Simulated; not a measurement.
The gradient vanishes at this geometry of MoO3, reached from a start meant as Mo(O)3.

```xyz
4

Mo     0.1020     0.6496    -0.1257
O     -1.1460    -0.7974    -0.2061
O      0.1018    -1.1188    -0.8542
O      0.9421     1.2668     1.1860
```
Charge 0, spin multiplicity 1.

Q: A frequency calculation with B3LYP (VWN5)/def2-TZVP with def2 ECPs, restricted follows. What does it show?

A: Minimum. Harmonic wavenumbers (cm⁻¹): 186, 263, 576, 618, 943, 1031. Another start of this set ends 3.86 eV lower at this level (the intended structure, SMILES [O]=[Mo](=[O])=[O]; C3v).
